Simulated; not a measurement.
Ideal-gas functions of CH3AlOTe, SMILES `[TeH][Al]1[CH2][O]1` at 400 K and 1 bar, from a frequency run at PBE0-D4/def2-TZVP.

Molar mass 185.62 g/mol, point group Cs (symmetry number 1), electronic degeneracy 1, moments of inertia 21.741, 485.832, 504.296 u Å². Harmonic wavenumbers (cm⁻¹, unscaled): 110, 131, 172, 255, 469, 668, 679, 716, 981, 1107, 1108, 1468, 2146, 3072, 3143.

Use S(trans) = R[1.5 ln M + 2.5 ln T − 1.1517]; rotational temperatures θ = 24.2544 K / I; S(rot) = R[ln(√π/σ · √(T³/θAθBθC)) + 1.5]; for each mode x = 1.438777 ν̃/T, S = R[x/(eˣ − 1) − ln(1 − e⁻ˣ)] and H = RT x/(eˣ − 1); 1 cm⁻¹ = 0.0119627 kJ/mol; R = 8.31446 J/(mol·K).

By hand: the entropy, in J/(mol·K).

Translation 180.1. Rotation: θ = 1.1156, 0.0499, 0.0481 K, giving 116.6. Vibration, mode by mode: 16.08, 14.65, 12.44, 9.32, 4.89, 2.78, 2.69, 2.42, 1.13, 0.79, 0.78, 0.27, 0.03, 0.00, 0.00, in all 68.3. Electronic 0.0. Sum 365.0 J/(mol·K).

By hand: H − E and G − E in kJ/mol, counted from the electronic energy.

Zero-point energy ½ × 16225 × 0.0119627 = 97.0; thermal vibration 14.3; translation, rotation and pV give 4 RT = 13.3. H − E = 124.6 kJ/mol, and G − E = 124.6 − 400 × 365.0/1000 = -21.4 kJ/mol.

Vibration gives 19 % of the entropy, 30.7 J/(mol·K) of it from the modes under 150 cm⁻¹: soft modes count most, and the harmonic formula is weakest for them.

Wall times of runs on this molecule (7 atoms): PBE0-D4/def2-TZVP relaxation, 27 s; PBE0-D4/def2-TZVP vibrational analysis, 95 s. They ran on 2 threads of Intel Xeon Platinum 8488C. The hosts were shared, so the times are rough. The program was a development build.
